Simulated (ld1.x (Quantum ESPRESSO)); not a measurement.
# Logarithmic derivatives: Ra (Z = 88), TM

* Element: radium (Ra)
* Generator: ld1.x (Quantum ESPRESSO) 7.5
* Type: norm-conserving Troullier–Martins (Kleinman–Bylander form)
* Functional: PBEsol
* Relativity: scalar-relativistic
* Frozen core: [Rn]
* Valence charge: 2
* Reference configuration: 6d0.5 7s1.5 7p0
* Partial waves: 7s (bound): rc 3.80 bohr; 6d (bound): rc 4.05 bohr; 7p (bound, empty): rc 3.90 bohr
* Local potential: the p channel
* Core correction: Bessel-smoothed model core inside 1.80 bohr

The phase is arctan(r·u′/u) with u = r·R(r), unwrapped; energies in Ry, scanned from -2 to 5 Ry. A pole is an energy at which the radial function vanishes at the test radius. The pseudo phase is shifted by a multiple of π to meet the all-electron one at the reference energy, and phase errors are pseudo minus all-electron; the curves can meet again beyond the range given. Levels narrower than the energy grid can be missing from the lists of poles.

| channel | radius (bohr) | reference energy (Ry) | poles, all-electron | poles, pseudo | unbroken range about the reference energy with phases within 0.05 rad | phase error 1 Ry above the reference energy (rad) |
| --- | --- | --- | --- | --- | --- | --- |
| s | 4.39 | -0.24 | 0.57, 3.98 | 0.60, 3.16 | below 1.7 | +0.010 |
| p | 4.39 | -0.07 | -1.17, 1.39 | 0.34, 2.24 | -0.9 to 0.1 | -2.749 |
| d | 4.39 | -0.09 | 0.27, 2.81 | 0.30, 3.44 | below 0.6 | +0.124 |

Note: ghost state, extra bound levels that the all-electron valence spectrum of the same l lacks: s at -29.7 eV. A true bound ghost makes a file unfit for plane-wave use.

Phases in the p channel:

| E (Ry) | all-electron | pseudo |
| --- | --- | --- |
| -2.00 | 1.388 | -1.742 |
| -1.52 | 1.333 | -1.770 |
| -1.04 | -1.733 | -1.813 |
| -0.56 | -1.873 | -1.899 |
| -0.08 | -2.189 | -2.189 |
| 0.40 | -4.018 | -4.959 |
| 0.88 | -4.573 | -7.250 |
| 1.36 | -4.706 | -7.677 |
| 1.84 | -4.789 | -7.795 |
| 2.32 | -4.893 | -7.865 |
| 2.80 | -5.226 | -7.935 |
| 3.28 | -7.279 | -8.089 |
| 3.76 | -7.681 | -10.287 |
| 4.24 | -7.777 | -10.873 |
| 4.72 | -7.826 | -10.960 |

Time and hardware: the run behind this took 2 s on one thread (processor not recorded).
